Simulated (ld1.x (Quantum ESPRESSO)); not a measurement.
Cutoff test, iodine, TM

I, norm-conserving Troullier–Martins (Kleinman–Bylander form), made with ld1.x (Quantum ESPRESSO) 7.5 (PBEsol, fully relativistic). Core [Kr] 4d10, reference 5s1.5 5p5.5. Waves: 5s (bound): rc 1.45 bohr; 5p (bound): rc 1.95 bohr. Local part: the p channel. Core correction: a·sin(br)/r model core, default radius (core density twice the valence density).

Open shells are filled in proportion to 2j + 1 (rel_dist='average').

The pseudo-atom Hamiltonian at the reference potential is diagonalised in spherical Bessel functions j_l(qr) that vanish at 20 bohr, with q² up to the cutoff. All-electron valence levels (Ry): 5s -1.3076, 5p1/2 -0.5939, 5p3/2 -0.5180.

Task: How do the lowest levels (Ry) of each channel move with the cutoff, and are there ghosts?

Result:

| cutoff (Ry) | s #1 | p1/2 #1 | p3/2 #1 | d #1 | d #2 | f #1 | Σ f·Δε (mRy) |
| --- | --- | --- | --- | --- | --- | --- | --- |
| 8 | -1.2284 | -0.5164 | -0.5164 | 0.0581 | 0.1165 | 0.1158 | 258.4 |
| 18 | -1.2604 | -0.5405 | -0.5405 | 0.0578 | 0.1159 | 0.1158 | 77.9 |
| 35 | -1.2997 | -0.5416 | -0.5416 | 0.0577 | 0.1157 | 0.1158 | 12.8 |
| 55 | -1.3032 | -0.5417 | -0.5417 | 0.0577 | 0.1156 | 0.1158 | 6.7 |
| 90 | -1.3068 | -0.5417 | -0.5417 | 0.0577 | 0.1156 | 0.1158 | 1.3 |
| 140 | -1.3075 | -0.5417 | -0.5417 | 0.0577 | 0.1156 | 0.1158 | 0.3 |
| 400 | -1.3076 | -0.5417 | -0.5417 | 0.0577 | 0.1156 | 0.1158 | 0.0 |

Result: no extra level below or beside the all-electron valence levels (s, p1/2, p3/2, d, f tested); 10 mRy is reached at 45 Ry and 1 mRy at 110 Ry.

The potential misses its own reference levels by up to 0.7 eV.

Timing: the calculation behind this took 1.2 s of wall time on one thread (processor not recorded).
